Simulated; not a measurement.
Consider the ligand exchange at the Si–Se bond: `C[SiH2][Se]C` + `BO` → `BO[SiH2]C` + `C[SeH]`.

Computed with an electronic-structure code on PBE0-D4/def2-TZVP structures; ΔE is electronic, products minus reactants. CCSD(T)/CBS is the MP2 limit (def2-TZVPP, def2-QZVPP) plus CCSD(T) − MP2 in def2-TZVPP, frozen cores. This one scheme is used for every species. Functionals use def2-TZVPP. For Se outer-core shells are correlated without core-valence functions, which leaves a few kJ/mol of doubt a bond. Scalar relativity is left out up to krypton. One conformer a species, not always the lowest.

| species | PBE0-D4 energy (Eh) |
| --- | --- |
| `C[SiH2][Se]C` | -2771.64579 |
| `BO` | -101.82921 |
| `BO[SiH2]C` | -431.73847 |
| `C[SeH]` | -2441.74215 |

(1) Work out ΔE.

Largest T1 diagnostic among the species: 0.014.

Answers

(1) ΔE = (-431.73847) + (-2441.74215) − (-2771.64579) − (-101.82921) = -0.00562 Eh = -3.5 kcal/mol. CCSD(T)/CBS gives -5.6 kcal/mol.

Leaving LDA and LC-ωPBE aside and taking each functional with its dispersion term where it has one, the values, not all of them listed here, spread over 6.1 kcal/mol, from CAM-B3LYP-D4 to revPBE-D4. From PBE to PBE0 (25 % exact exchange), in def2-TZVPP and without D4, ΔE moves by −0.9 kcal/mol.

Wall times of runs on species here (5 to 12 atoms): revPBE-D4/def2-TZVPP single point (4 runs), 0.55 to 1.8 s each; PBE0-D4/def2-TZVP vibrational analysis (4 runs), 13 s to 2.3 min each. They ran on 2 to 4 threads of AMD EPYC 9R45 (where recorded). Some hosts were shared, and the program was a development build.
